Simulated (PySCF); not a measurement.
**Question.** What does the PBE0-D3(BJ)/def2-SVP structure of `[CH3][In]([CH3])([CH3])<-[SH2]` (In(H2S)Me3) look like in three dimensions?

**Answer.** 
```xyz
16
C3H11InS angstrom
In     0.059    0.110   -0.432
S      0.080    0.110    2.502
H     -1.227   -0.217    2.596
H      0.472   -1.179    2.610
C      2.228    0.080   -0.637
H      2.510    0.220   -1.693
H      2.650   -0.879   -0.301
H      2.694    0.893   -0.059
C     -1.040    1.986   -0.594
H     -1.060    2.322   -1.643
H     -0.555    2.777   -0.001
H     -2.082    1.877   -0.256
C     -1.042   -1.777   -0.490
H     -2.016   -1.691    0.016
H     -0.469   -2.590   -0.017
H     -1.237   -2.075   -1.533
```

Any rigid rotation of these coordinates is as good. Atoms count from 1 in this order. S2 (sulfur bonded to In and 2 H) is pyramidal (angles 94.7°, 93.6° and 92.5°, sum 280.8°, 0.86 Å off the plane of its three neighbours). In1 (indium bonded to 3 C and S) has angles from 91.7° to 120.4°.

Bonds between heavy atoms (Å): In1–S2 2.934, In1–C5 2.179, In1–C9 2.180, In1–C13 2.186.

Computed, not measured: PBE0-D3(BJ)/def2-SVP geometry optimisation, gas phase, def2 core potentials past Kr in PySCF 2.14.0.

Point group: Cs (every atom within 0.08 Å of its image). No PBE0-D3(BJ)/def2-SVP frequencies stand behind this structure, so it isn't proved a minimum.

The PBE0-D3(BJ)/def2-SVP geometry optimisation behind this (16 atoms in its input) took 91 s on one thread of Intel Xeon Platinum 8488C, with a peak memory of 0.61 GiB. The host was shared with other jobs, which can slow a run.
